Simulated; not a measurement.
Species: Mc. Configuration: [Rn] 5f14 6d10 7s2 7p3 (a chosen configuration; the ground configuration is not known). Calculated with a radial shooting solver on a logarithmic mesh with Libxc functionals: scalar-relativistic Kohn-Sham, SCAN, spin-polarised, spherical densities, finite nucleus; open shells are filled with parallel spins first (spin-orbit coupling, left out, can overturn this in heavy ions); meta-GGA in the generalised Kohn-Sham scheme; Fermi nuclear charge, rms radius 6.1 fm (estimated from 0.836 A^(1/3) + 0.57 fm).

Normalised radial functions P(r) = r R(r), r in bohr:

r          6p down    6p up    6d up
0.0004367   0.0021   0.0021   0.0000
0.0005125   0.0026   0.0026   0.0000
0.0006014   0.0034   0.0034   0.0000
0.0007058   0.0043   0.0043   0.0000
0.0008282   0.0054   0.0055   0.0000
0.0009719   0.0069   0.0069   0.0000
0.001141    0.0088   0.0088   0.0001
0.001338    0.0111   0.0112   0.0001
0.001571    0.0141   0.0141   0.0001
0.001843    0.0178   0.0179   0.0002
0.002163    0.0225   0.0226   0.0003
0.002538    0.0283   0.0284   0.0004
0.002979    0.0356   0.0357   0.0006
0.003496    0.0445   0.0447   0.0009
0.004102    0.0555   0.0557   0.0014
0.004814    0.0688   0.0690   0.0020
0.005649    0.0846   0.0849   0.0030
0.00663     0.1033   0.1037   0.0045
0.00778     0.1247   0.1252   0.0067
0.00913     0.1487   0.1492   0.0098
0.01071     0.1744   0.1751   0.0144
0.01257     0.2004   0.2012   0.0208
0.01475     0.2245   0.2253   0.0299
0.01731     0.2431   0.2440   0.0423
0.02032     0.2518   0.2527   0.0589
0.02384     0.2450   0.2459   0.0805
0.02798     0.2170   0.2178   0.1075
0.03284     0.1629   0.1635   0.1395
0.03853     0.0808   0.0811   0.1748
0.04522    -0.0258  -0.0259   0.2097
0.05307    -0.1448  -0.1453   0.2379
0.06227    -0.2548  -0.2557   0.2504
0.07308    -0.3266  -0.3278   0.2366
0.08576    -0.3285  -0.3297   0.1870
0.1006     -0.2390  -0.2399   0.0970
0.1181     -0.0605  -0.0607  -0.0279
0.1386      0.1679   0.1686  -0.1667
0.1626      0.3714   0.3728  -0.2835
0.1909      0.4612   0.4629  -0.3358
0.224       0.3707   0.3720  -0.2881
0.2628      0.1001   0.1003  -0.1324
0.3084     -0.2650  -0.2661   0.0995
0.362      -0.5653  -0.5674   0.3317
0.4248     -0.6483  -0.6505   0.4751
0.4985     -0.4427  -0.4439   0.4593
0.585      -0.0020  -0.0011   0.2668
0.6865      0.5266   0.5298  -0.0593
0.8056      0.9569   0.9610  -0.4254
0.9453      1.1626   1.1666  -0.7336
1.109       1.1271   1.1280  -0.9164
1.302       0.9186   0.9143  -0.9525
1.528       0.6403   0.6341  -0.8670
1.793       0.3809   0.3791  -0.7064
2.104       0.1936   0.1947  -0.5205
2.469       0.0846   0.0843  -0.3467
2.897       0.0316   0.0321  -0.2145
3.4         0.0096   0.0106  -0.1226
3.99        0.0022   0.0029  -0.0631
4.682       0.0004   0.0006  -0.0278
5.495       0.0001   0.0001  -0.0103
6.448       0.0000   0.0000  -0.0033
7.567       0.0000   0.0000  -0.0008
8.88        0.0000   0.0000  -0.0001
10.42       0.0000   0.0000  0.0000

6p down: eigenvalue -86.242 eV, 4 radial nodes at r = 0.0436, 0.123, 0.275, 0.585 bohr, <r> = 1.08 bohr, 90 % of the charge inside 1.53 bohr. 6p up: eigenvalue -85.632 eV, 4 radial nodes at r = 0.0436, 0.123, 0.275, 0.585 bohr, <r> = 1.08 bohr, 90 % of the charge inside 1.53 bohr. 6d up: eigenvalue -21.727 eV, 3 radial nodes at r = 0.114, 0.289, 0.669 bohr, <r> = 1.48 bohr, 90 % of the charge inside 2.19 bohr.

Time and hardware: the run behind this took 0.56 s (wall time) on one thread (processor not recorded).
